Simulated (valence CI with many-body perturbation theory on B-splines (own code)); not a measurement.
**E1 transitions of Lv¹¹⁺**

Computed by relativistic CI+MBPT: five valence electrons over a frozen Dirac-Fock core [Rn] 5f14, a basis of 7 s, 7 p, 8 d, 6 f, 4 g, 1 h functions for each j, with the one-electron correlation potential Σ1, the two-electron term Σ2, the three-electron term Σ3, Breit, model QED; selected CI, second order for the rest, scaled by the run's own slope (own B-spline code, finite nucleus).

No measured levels were compared; by estimate terms of the open shell hold to 2 to 4 % of their energy, and close levels can change places. Among the levels kept, up to 1200 cm⁻¹ of a level comes from second order outside the variational space, and about a tenth of that is noise between levels of different J, which matters for small intervals. Excitations out of the core, of the other parity, are not computed and may begin above about 45.6 eV (a cautious bound); beyond it only levels of the ground parity were kept, without lifetimes. The start configuration was taken from a lighter ion of the sequence.

Lines 51 to 100 of 490 in falling wavelength, among levels below 367760 cm⁻¹, chosen from the strongest by gf and those to the six lowest levels. Wavelengths and rates use the calculated energies, so an error of 2000 cm⁻¹ moves a line at 461.9 nm by 9.2 % and its rate by three times that or more. Electric multipoles are in the length gauge, E1 and E2 with the static RPA response of the core. Weak lines are less certain than strong ones. Lines between different terms over intervals too small for the method are left out, as are lines whose strength nearly cancels. The highest levels of a list are the least certain.

Levels are named by their leading jj configuration (3d3/2^4 stands for four electrons in 3d with j = 3/2), which in mixed levels can hold well under half, so a name can repeat and another be missing. Letters in brackets count levels of one name in rising energy.

```csv
λ vac (nm),Upper,Lower,A (s⁻¹),S (a.u.) with core polarisation,S without
461.9,(6d3/2^3 6d5/2 7p1/2) J=3/2 [b],(6d3/2 6d5/2^3 7s) J=1/2 [a],7.12e+02,1.38e-04,1.95e-04
447.0,(6d3/2^3 7s^2) J=3/2,(6d3/2^3 6d5/2 7p1/2) J=3/2 [b],1.27e+03,2.24e-04,3.11e-04
432.1,(6d3/2^3 6d5/2 7p1/2) J=9/2,(6d3/2 6d5/2^3 7s) J=11/2 [a],5.39e+01,2.15e-05,3.15e-05
429.8,(6d3/2^3 6d5/2 7p1/2) J=5/2 [b],(6d3/2 6d5/2^3 7s) J=5/2 [b],4.31e+01,1.01e-05,1.55e-05
427.9,(6d3/2 6d5/2^3 7s) J=3/2 [c],(6d3/2^3 6d5/2 7p1/2) J=1/2,2.99e+02,4.62e-05,6.69e-05
412.3,(6d3/2 6d5/2^3 7s) J=5/2 [d],(6d3/2^3 6d5/2 7p1/2) J=3/2 [a],1.07e+02,2.23e-05,3.13e-05
392.8,(6d3/2 6d5/2^3 7s) J=5/2 [e],(6d3/2^3 6d5/2 7p1/2) J=3/2 [a],2.41e+02,4.33e-05,6.29e-05
371.3,(6d3/2^3 7s^2) J=3/2,(6d3/2^3 6d5/2 7p1/2) J=5/2 [a],2.29e+03,2.32e-04,3.18e-04
367.0,(6d3/2^3 6d5/2 7p1/2) J=7/2 [b],(6d3/2 6d5/2^3 7s) J=5/2 [a],1.86e+02,3.64e-05,5.14e-05
363.8,(6d3/2^3 6d5/2 7p1/2) J=3/2 [b],(6d3/2^2 6d5/2^2 7s) J=1/2 [c],5.79e+03,5.50e-04,8.07e-04
363.6,(6d3/2^4 7p1/2) J=1/2,(6d3/2^2 6d5/2^2 7s) J=1/2 [a],1.46e+03,6.92e-05,9.09e-05
358.1,(6d3/2^3 6d5/2 7p1/2) J=5/2 [a],(6d3/2 6d5/2^3 7s) J=7/2 [a],4.12e+02,5.61e-05,7.50e-05
352.6,(6d3/2^3 6d5/2 7p1/2) J=9/2,(6d3/2 6d5/2^3 7s) J=7/2 [a],1.92e+01,4.16e-06,4.95e-06
351.8,(6d3/2 6d5/2^3 7s) J=1/2 [c],(6d3/2^3 6d5/2 7p1/2) J=3/2 [a],1.33e+02,5.71e-06,7.78e-06
337.9,(6d3/2^3 6d5/2 7p1/2) J=9/2,(6d3/2 6d5/2^3 7s) J=9/2 [a],4.74e+02,9.02e-05,1.25e-04
336.2,(6d3/2^3 6d5/2 7p1/2) J=5/2 [b],(6d3/2 6d5/2^3 7s) J=7/2 [b],4.59e+03,5.16e-04,7.31e-04
335.5,(6d3/2^3 6d5/2 7p1/2) J=7/2 [a],(6d3/2 6d5/2^3 7s) J=7/2 [a],1.42e+03,2.11e-04,2.89e-04
331.9,(6d3/2^2 6d5/2^2 7s) J=3/2 [e],(6d3/2^4 7p1/2) J=1/2,5.41e+03,3.91e-04,5.64e-04
328.9,(6d3/2^3 6d5/2 7p1/2) J=5/2 [b],(6d3/2 6d5/2^3 7s) J=5/2 [a],1.81e+02,1.91e-05,2.42e-05
323.0,(6d5/2^4 7s) J=9/2,(6d3/2^3 6d5/2 7p1/2) J=7/2 [b],7.74e+01,1.29e-05,1.79e-05
322.1,(6d3/2^3 6d5/2 7p1/2) J=7/2 [a],(6d3/2 6d5/2^3 7s) J=9/2 [a],9.29e+01,1.23e-05,1.53e-05
321.9,(6d3/2^3 6d5/2 7p1/2) J=5/2 [b],(6d3/2 6d5/2^3 7s) J=3/2 [a],1.59e+02,1.57e-05,2.17e-05
313.2,(6d3/2 6d5/2^3 7s) J=3/2 [d],(6d3/2^3 6d5/2 7p1/2) J=3/2 [a],7.67e+02,4.66e-05,6.78e-05
311.6,(6d3/2^3 6d5/2 7p1/2) J=5/2 [a],(6d3/2^2 6d5/2^2 7s) J=3/2 [e],1.81e+04,1.62e-03,2.28e-03
290.8,(6d3/2 6d5/2^3 7s) J=1/2 [c],(6d3/2^3 6d5/2 7p1/2) J=1/2,3.19e+03,7.74e-05,1.12e-04
272.8,(6d3/2^3 6d5/2 7p1/2) J=3/2 [b],(6d3/2^2 6d5/2^2 7s) J=3/2 [e],3.58e+03,1.44e-04,2.17e-04
272.4,(6d3/2^3 6d5/2 7p1/2) J=1/2,(6d3/2^2 6d5/2^2 7s) J=3/2 [d],8.13e+03,1.62e-04,2.33e-04
263.9,(6d3/2 6d5/2^3 7s) J=3/2 [d],(6d3/2^3 6d5/2 7p1/2) J=1/2,1.28e+03,4.66e-05,6.59e-05
261.5,(6d3/2^3 6d5/2 7p1/2) J=5/2 [a],(6d3/2^2 6d5/2^2 7s) J=5/2 [f],9.66e+03,5.11e-04,7.25e-04
260.3,(6d3/2^3 6d5/2 7p1/2) J=7/2 [b],(6d3/2 6d5/2^3 7s) J=7/2 [a],5.95e+02,4.15e-05,5.39e-05
258.9,(6d3/2^3 7s^2) J=3/2,(6d3/2^3 6d5/2 7p1/2) J=3/2 [a],5.13e+02,1.76e-05,2.54e-05
254.6,(6d5/2^4 7s) J=7/2,(6d3/2^3 6d5/2 7p1/2) J=5/2 [b],1.37e+02,8.91e-06,1.29e-05
254.5,(6d3/2^2 6d5/2^2 7s) J=1/2 [c],(6d3/2^4 7p1/2) J=1/2,1.09e+02,1.77e-06,2.17e-06
252.2,(6d3/2^3 6d5/2 7p1/2) J=7/2 [b],(6d3/2 6d5/2^3 7s) J=9/2 [a],3.07e+02,1.95e-05,2.41e-05
249.2,(6d3/2^3 6d5/2 7p1/2) J=7/2 [a],(6d3/2^2 6d5/2^2 7s) J=5/2 [f],3.01e+03,1.84e-04,2.47e-04
243.8,(6d5/2^4 7s) J=9/2,(6d3/2^3 6d5/2 7p1/2) J=9/2,1.91e+02,1.36e-05,1.86e-05
240.6,(6d3/2^3 6d5/2 7p1/2) J=5/2 [b],(6d3/2 6d5/2^3 7s) J=7/2 [a],5.31e+02,2.19e-05,2.87e-05
238.8,(6d3/2^3 6d5/2 7p1/2) J=5/2 [a],(6d3/2^2 6d5/2^2 7s) J=7/2 [e],3.90e+04,1.57e-03,2.18e-03
238.7,(6d3/2^3 6d5/2 7p1/2) J=3/2 [a],(6d3/2^2 6d5/2^2 7s) J=5/2 [e],3.27e+03,8.79e-05,1.18e-04
235.9,(6d5/2^4 7s) J=5/2,(6d3/2^3 6d5/2 7p1/2) J=5/2 [b],1.44e+03,5.58e-05,7.77e-05
234.4,(6d3/2^3 6d5/2 7p1/2) J=3/2 [a],(6d3/2^2 6d5/2^2 7s) J=3/2 [d],1.88e+04,4.77e-04,6.80e-04
233.6,(6d3/2^3 6d5/2 7p1/2) J=3/2 [b],(6d3/2^2 6d5/2^2 7s) J=5/2 [f],2.00e+03,5.04e-05,7.21e-05
229.7,(6d3/2^3 6d5/2 7p1/2) J=1/2,(6d3/2^2 6d5/2^2 7s) J=3/2 [c],9.55e+03,1.14e-04,1.50e-04
228.5,(6d3/2^3 6d5/2 7p1/2) J=7/2 [a],(6d3/2^2 6d5/2^2 7s) J=7/2 [e],9.55e+04,4.50e-03,6.28e-03
224.3,(6d3/2^3 7s^2) J=3/2,(6d3/2^3 6d5/2 7p1/2) J=1/2,1.14e+04,2.54e-04,3.52e-04
223.3,(6d3/2 6d5/2^3 7s) J=3/2 [a],(6d3/2^4 7p1/2) J=1/2,3.18e+03,6.98e-05,9.70e-05
219.6,(6d5/2^4 7s) J=5/2,(6d3/2^3 6d5/2 7p1/2) J=7/2 [b],3.20e+02,1.00e-05,1.45e-05
218.7,(6d3/2^3 6d5/2 7p1/2) J=5/2 [b],(6d3/2^2 6d5/2^2 7s) J=3/2 [e],1.85e+03,5.73e-05,9.08e-05
205.2,(6d3/2^3 6d5/2 7p1/2) J=7/2 [b],(6d3/2^2 6d5/2^2 7s) J=5/2 [f],5.21e+03,1.78e-04,2.82e-04
203.9,(6d3/2^3 6d5/2 7p1/2) J=3/2 [a],(6d3/2^2 6d5/2^2 7s) J=5/2 [d],7.31e+03,1.22e-04,1.61e-04
```

Time and hardware: the calculation behind this took 19 min of wall time on one thread of Intel Xeon at 2.3 GHz. The host was shared with other jobs.
